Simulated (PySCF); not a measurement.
C$_{2}$H$_{5}$AlFN, singlet, at a GFN2-xTB geometry (such geometries of metal compounds can be far from the true shape).

Input for PySCF:
```python
from pyscf import gto, scf, dft, tdscf

mol = gto.M(
    atom='''
Al   -1.075807   -0.028832   -1.182424
H    -1.329015   -1.250406   -2.079200
H    -2.227025    0.595130   -0.352749
F     0.081249    1.054930   -1.686691
C     1.405170   -0.097168    2.416501
C     0.615645   -0.441540    1.285086
N    -0.019462   -0.745248    0.380274
H     1.134322    0.905619    2.747513
H     2.459822   -0.113051    2.141100
H     1.227487   -0.807864    3.223631
''',
    basis='6-31g',
    charge=0,
    spin=0,
    verbose=4,
)

mf = dft.RKS(mol)
mf.xc = 'camb3lyp'
mf.kernel()
td = mf.TDA()
td.nstates = 2
td.kernel()
td.analyze()
```

Q: Estimate the dipole moment that PySCF with CAMB3LYP/6-31G, TDA returns for this input.

A: 8.08 D

Q: Estimate the number of basis functions that CAMB3LYP/6-31G, TDA returns for this input.

A: 59

Q: What is the computed HOMO energy (CAMB3LYP/6-31G, TDA)?

A: -8.65 eV

Q: What lowest excitation energy found does CAMB3LYP/6-31G, TDA give?

A: 6.02 eV

Q: Estimate the excitation energies found that CAMB3LYP/6-31G, TDA returns for this input.

A: 6.02, 6.38 eV
